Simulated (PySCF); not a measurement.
Singlet trans-hydroxymethylene, H–C–O–H, a higher-energy isomer of formaldehyde (CH2O). Atoms are numbered in the order given.

```xyz
4

C      0.2257     0.7051     0.0000
O     -0.1553    -0.5468     0.0000
H      0.6325    -1.1094     0.0000
H     -0.7443     1.2528     0.0000
```

Coordinates come from a ωB97X-D3(BJ)/def2-TZVPD optimisation.

The numbers are results of PBE/def2-TZVPD in PySCF, not measurements.

ESP charges are fitted to the potential on shells at 1.4 to 2.0 van der Waals radii. Atomic charges (e):

```csv
atom,meta-Löwdin,ESP fit,IAO
C1,___,-0.51,-0.20
O2,___,-0.15,-0.33
H3,___,0.38,0.40
H4,___,0.27,0.13
```

### Question
Fill in the missing entries. (Estimate from the structure and the level; the computed values follow.)

### Answer

- C1, meta-Löwdin: -0.16
- O2, meta-Löwdin: -0.30
- H3, meta-Löwdin: 0.37
- H4, meta-Löwdin: 0.10
